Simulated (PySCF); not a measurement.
The same groups moved round the core (benzothiophene chloro+silyl). Isolated molecules, 0 K electronic values unless said otherwise. Strings in code marks are SMILES.

The S1–T1 gap (TDA) from two functionals at the same geometries (PBE0-D3(BJ)/def2-SVP), both in PySCF: PBE-D3(BJ)/def2-TZVP and ωB97X-D3(BJ)/def2-TZVP. Excitations are Tamm–Dancoff values on a coarser integration grid. The basis has no diffuse functions, so Rydberg states are missing or too high.

```csv
species,PBE-D3(BJ)/def2-TZVP (eV)
`[SiH3]c1c(Cl)ccc2sccc12`,0.90
`[SiH3]c1cc(Cl)c2ccsc2c1`,0.96
`[SiH3]c1cc(Cl)cc2ccsc12`,0.85
`[SiH3]c1cc2c(Cl)cccc2s1`,0.98
`[SiH3]c1cc2cc(Cl)ccc2s1`,0.86
`s1c2cc(ccc2cc1[SiH3])Cl`,1.09
`[SiH3]c1cc2ccsc2cc1Cl`,0.97
`[SiH3]c1cc2sccc2cc1Cl`,0.85
`c12c(ccc(c1scc2)[SiH3])Cl`,1.01
```

Question: What does ωB97X-D3(BJ)/def2-TZVP give for each?

Answer: 
- `[SiH3]c1c(Cl)ccc2sccc12`: 1.37
- `[SiH3]c1cc(Cl)c2ccsc2c1`: 1.40
- `[SiH3]c1cc(Cl)cc2ccsc12`: 1.33
- `[SiH3]c1cc2c(Cl)cccc2s1`: 1.49
- `[SiH3]c1cc2cc(Cl)ccc2s1`: 1.38
- `s1c2cc(ccc2cc1[SiH3])Cl`: 1.51
- `[SiH3]c1cc2ccsc2cc1Cl`: 1.39
- `[SiH3]c1cc2sccc2cc1Cl`: 1.32
- `c12c(ccc(c1scc2)[SiH3])Cl`: 1.47
Over these rows, drawn at random from the members with no instability flagged (it was tested for open shells, ions and some series alone), PBE minus ωB97X-D3(BJ): mean -0.46 eV, from -0.53 eV to -0.41 eV.
